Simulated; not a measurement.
Species: the berkelium ion Bk+. Configuration: [Rn] 5f9 6d1 (not the ground configuration). Method: Dirac Kohn-Sham, LDA (Slater exchange, Perdew-Wang correlation), spin-unpolarised, spherical densities, finite nucleus; open shells fill j = l - 1/2 first; Fermi nuclear charge, rms radius 5.82 fm (estimated from 0.836 A^(1/3) + 0.57 fm); computed with a radial shooting solver on a logarithmic mesh with Libxc functionals.

X-ray form factor f0, the Fourier transform of the density (f0(0) = 96):

sin(theta)/lambda (1/angstrom),f0 (electrons)
0.05,94.804
0.1,91.627
0.15,87.279
0.2,82.453
0.25,77.611
0.3,73.020
0.4,64.987
0.5,58.424
0.6,52.977
0.8,44.371
1,37.885
1.25,31.645
1.5,26.634
2,19.332

Timing: the calculation behind this took 0.29 s of wall time on one thread (processor not recorded).
